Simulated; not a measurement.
Polarisabilities and homonuclear dispersion coefficients (atomic units). All-electron calculation, scalar-relativistic Kohn-Sham, exchange-only LDA, spin-polarised, spherical densities, finite nucleus; open shells are filled with parallel spins first (spin-orbit coupling, left out, can overturn this in heavy ions); Fermi nuclear charge, rms radius of each element as measured or else 0.836 A^(1/3) + 0.57 fm. Program: a radial shooting solver on a logarithmic mesh with Libxc functionals. Response by self-consistent Sternheimer equations with the Hartree and adiabatic exchange-only LDA kernel, the relativistic mass of each level held fixed and spin-orbit coupling left out. For heavy and open-shell atoms this level of theory can miss by tens of per cent. "Uncoupled" leaves out the induced potential. Quadrupole and octupole values are given only where no p, d or f shell is open.

species  configuration  alpha1 (bohr^3)  alpha1, uncoupled     C6  recommended alpha1
Am+       [Rn] 5f7 7s1            60.78              116.3      -                   -
Ni        [Ar] 3d8 4s2            47.86              87.99  384.7            49 +/- 3
At+           [Hg] 6p4            25.55              41.75  258.8                   -
Ni3+          [Ar] 3d7            1.849              2.287  4.414                   -
Sm+       [Xe] 4f6 6s1            80.92              129.3  727.9                   -
Cl        [Ne] 3s2 3p5            17.05              25.64  110.3        14.6 +/- 0.1

Recommended values: Schwerdtfeger and Nagle, table of static dipole polarisabilities (2023 update), measured or computed.

Time and hardware: 6 timed runs behind this took 0.62 to 6.2 s of wall time each (median 1.4 s), on one thread (processor not recorded).
